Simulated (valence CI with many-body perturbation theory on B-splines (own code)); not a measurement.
## E1 line list for Ts LXXXVII

Calculated by relativistic CI+MBPT: three valence electrons over a frozen Dirac-Fock core [Ar] 3d10, radial functions for each j: 11 s, 11 p, 9 d, 7 f, 5 g, 2 h, 1 i, with the one-electron correlation potential Σ1, the two-electron term Σ2, the three-electron term Σ3, Breit, model QED; selected CI, second order for the rest (own B-spline code, finite nucleus).

The last digits are not significant, and no measured levels were compared; by estimate large intervals hold to a few tenths of a per cent, small ones and those within an open d or f shell to about a per cent. The list stops below the first excitations out of the core. The start configuration was taken from a lighter ion of the sequence.

Lines 201 to 250 of 275 in falling wavelength, among levels below 3459.0 eV, chosen from the strongest by gf and those to the six lowest levels. Wavelengths and rates use the calculated energies. Electric multipoles are in the length gauge, E1 and E2 with the static RPA response of the core. Weak lines are less certain than strong ones. Lines between different terms over intervals too small for the method are left out, as are lines whose strength nearly cancels. The highest levels of a list are the least certain.

Levels are named by their leading jj configuration (3d3/2^4 stands for four electrons in 3d with j = 3/2), which in mixed levels can hold well under half, so a name can repeat and another be missing. Letters in brackets count levels of one name in rising energy.

```csv
λ vac (nm),Upper,Lower,A (s⁻¹),S (a.u.) with core polarisation,S without
0.7934,(4s 4d3/2^2) J=3/2,(4s 4p1/2 4d3/2) J=1/2,4.95e+13,4.88e-02,5.11e-02
0.7894,(4s 4d3/2^2) J=5/2,(4s 4p1/2 4d3/2) J=3/2 [b],6.97e+13,1.02e-01,1.06e-01
0.7881,(4s 4p3/2 4d3/2) J=3/2 [a],(4s 4p1/2 4p3/2) J=5/2,8.80e+12,8.50e-03,8.90e-03
0.7873,(4s 4p3/2 4d3/2) J=5/2 [a],(4s 4p1/2 4p3/2) J=5/2,3.92e+13,5.67e-02,5.93e-02
0.7841,(4s 4p3/2 4d3/2) J=3/2 [b],(4s 4p1/2 4p3/2) J=1/2,3.25e+13,3.09e-02,3.23e-02
0.7835,(4s 4p3/2 4d3/2) J=7/2,(4s 4p1/2 4p3/2) J=5/2,5.03e+13,9.55e-02,1.00e-01
0.7829,(4s 4d3/2^2) J=1/2,(4s 4p1/2 4d3/2) J=3/2 [b],7.24e+13,3.43e-02,3.59e-02
0.7828,(4p1/2 4p3/2 4d3/2) J=3/2 [b],(4p1/2^2 4p3/2) J=3/2,7.61e+13,7.20e-02,7.54e-02
0.7825,(4s 4p3/2 4d3/2) J=3/2 [b],(4s 4p1/2 4p3/2) J=3/2 [b],3.56e+13,3.37e-02,3.53e-02
0.7821,(4p1/2 4p3/2 4d3/2) J=5/2 [b],(4p1/2^2 4p3/2) J=3/2,4.71e+13,6.67e-02,6.98e-02
0.7813,(4s 4p1/2 4d3/2) J=1/2,(4s 4p1/2^2) J=1/2,6.85e+13,3.23e-02,3.38e-02
0.7811,(4s 4d3/2^2) J=3/2,(4s 4p1/2 4d3/2) J=5/2,4.27e+12,4.02e-03,4.21e-03
0.7811,(4p1/2 4p3/2 4d3/2) J=1/2 [b],(4p1/2^2 4p3/2) J=3/2,5.89e+13,2.77e-02,2.90e-02
0.7804,(4s 4d3/2^2) J=1/2,(4s 4p1/2 4d3/2) J=1/2,4.60e+13,2.16e-02,2.26e-02
0.7797,(4s 4p3/2 4d3/2) J=5/2 [b],(4s 4p1/2 4p3/2) J=3/2 [b],4.16e+13,5.84e-02,6.11e-02
0.7797,(4s^2 4d3/2) J=3/2,(4s^2 4p1/2) J=1/2,7.34e+13,6.87e-02,7.19e-02
0.7795,(4s 4p3/2 4d3/2) J=3/2 [a],(4s 4p1/2 4p3/2) J=3/2 [a],4.44e+13,4.16e-02,4.35e-02
0.7794,(4s 4p3/2 4d3/2) J=1/2 [b],(4s 4p1/2 4p3/2) J=1/2,5.66e+13,2.64e-02,2.77e-02
0.7791,(4s 4p3/2 4d3/2) J=1/2 [a],(4s 4p1/2 4p3/2) J=3/2 [a],4.68e+13,2.19e-02,2.29e-02
0.7788,(4s 4p3/2 4d3/2) J=5/2 [a],(4s 4p1/2 4p3/2) J=3/2 [a],2.35e+13,3.28e-02,3.44e-02
0.7787,(4s 4p1/2 4d3/2) J=3/2 [b],(4s 4p1/2^2) J=1/2,8.47e+13,7.90e-02,8.26e-02
0.7779,(4s 4p3/2 4d3/2) J=1/2 [b],(4s 4p1/2 4p3/2) J=3/2 [b],4.43e+12,2.06e-03,2.16e-03
0.7747,(4s 4d3/2^2) J=5/2,(4s 4p1/2 4d3/2) J=5/2,5.42e+13,7.46e-02,7.81e-02
0.7726,(4s 4p3/2 4d3/2) J=3/2 [b],(4s 4p1/2 4p3/2) J=5/2,2.24e+11,2.04e-04,2.14e-04
0.7726,(4s 4d3/2^2) J=3/2,(4s 4p1/2 4d3/2) J=3/2 [a],5.36e+13,4.88e-02,5.11e-02
0.7699,(4s 4p3/2 4d3/2) J=5/2 [b],(4s 4p1/2 4p3/2) J=5/2,2.32e+12,3.14e-03,3.28e-03
0.7664,(4s 4d3/2^2) J=5/2,(4s 4p1/2 4d3/2) J=3/2 [a],2.20e+12,2.93e-03,3.06e-03
0.7644,(4s 4p3/2 4d3/2) J=3/2 [b],(4s 4p1/2 4p3/2) J=3/2 [a],6.49e+11,5.72e-04,5.98e-04
0.7618,(4s 4p3/2 4d3/2) J=5/2 [b],(4s 4p1/2 4p3/2) J=3/2 [a],5.55e+10,7.26e-05,7.67e-05
0.7600,(4s 4p3/2 4d3/2) J=1/2 [b],(4s 4p1/2 4p3/2) J=3/2 [a],2.68e+09,1.16e-06,1.19e-06
0.7014,(4s 4p3/2 4d5/2) J=5/2 [a],(4s 4p1/2 4p3/2) J=3/2 [b],1.23e+11,1.26e-04,1.31e-04
0.6966,(4s 4p3/2 4d5/2) J=3/2 [a],(4s 4p1/2 4p3/2) J=3/2 [b],1.93e+11,1.29e-04,1.35e-04
0.6934,(4s 4p3/2 4d5/2) J=5/2 [a],(4s 4p1/2 4p3/2) J=5/2,2.90e+11,2.87e-04,2.99e-04
0.6900,(4s 4p3/2 4d5/2) J=7/2 [a],(4s 4p1/2 4p3/2) J=5/2,5.76e+11,7.47e-04,7.82e-04
0.6888,(4s 4p3/2 4d5/2) J=1/2,(4s 4p1/2 4p3/2) J=3/2 [b],5.23e+11,1.69e-04,1.76e-04
0.6888,(4s 4p3/2 4d5/2) J=3/2 [a],(4s 4p1/2 4p3/2) J=5/2,6.83e+09,4.41e-06,4.67e-06
0.6881,(4s 4p1/2 4d5/2) J=3/2,(4s 4p1/2^2) J=1/2,1.12e+12,7.20e-04,7.52e-04
0.6868,(4s 4p3/2 4d5/2) J=5/2 [a],(4s 4p1/2 4p3/2) J=3/2 [a],4.60e+08,4.42e-07,4.63e-07
0.6863,(4s 4p3/2 4d5/2) J=3/2 [b],(4s 4p1/2 4p3/2) J=3/2 [b],4.83e+08,3.08e-07,3.34e-07
0.6847,(4s 4p3/2 4d5/2) J=7/2 [b],(4s 4p1/2 4p3/2) J=5/2,1.42e+11,1.81e-04,1.88e-04
0.6843,(4s 4p3/2 4d5/2) J=5/2 [b],(4s 4p1/2 4p3/2) J=3/2 [b],2.53e+11,2.40e-04,2.50e-04
0.6823,(4s 4p3/2 4d5/2) J=3/2 [a],(4s 4p1/2 4p3/2) J=3/2 [a],1.59e+11,9.94e-05,1.04e-04
0.6787,(4s 4p3/2 4d5/2) J=3/2 [b],(4s 4p1/2 4p3/2) J=5/2,1.94e+11,1.20e-04,1.24e-04
0.6767,(4s 4p3/2 4d5/2) J=5/2 [b],(4s 4p1/2 4p3/2) J=5/2,1.31e+11,1.21e-04,1.26e-04
0.6748,(4s 4p3/2 4d5/2) J=1/2,(4s 4p1/2 4p3/2) J=3/2 [a],3.46e+09,1.05e-06,1.12e-06
0.6724,(4s 4p3/2 4d5/2) J=3/2 [b],(4s 4p1/2 4p3/2) J=3/2 [a],2.01e+10,1.21e-05,1.26e-05
0.6704,(4s 4p3/2 4d5/2) J=5/2 [b],(4s 4p1/2 4p3/2) J=3/2 [a],9.63e+10,8.59e-05,8.99e-05
0.6206,(4p1/2 4p3/2 4d3/2) J=5/2 [a],(4s^2 4p3/2) J=3/2,1.30e+09,9.17e-07,9.65e-07
0.6192,(4p1/2 4p3/2 4d3/2) J=3/2 [a],(4s^2 4p3/2) J=3/2,1.67e+09,7.81e-07,8.23e-07
0.6189,(4p1/2 4p3/2 4d3/2) J=1/2 [a],(4s^2 4p3/2) J=3/2,6.62e+07,1.55e-08,1.65e-08
```

Run time: the calculation behind this took 78 s of wall time on one thread of Intel Xeon 6975P-C (Granite Rapids). The host was shared with other jobs.
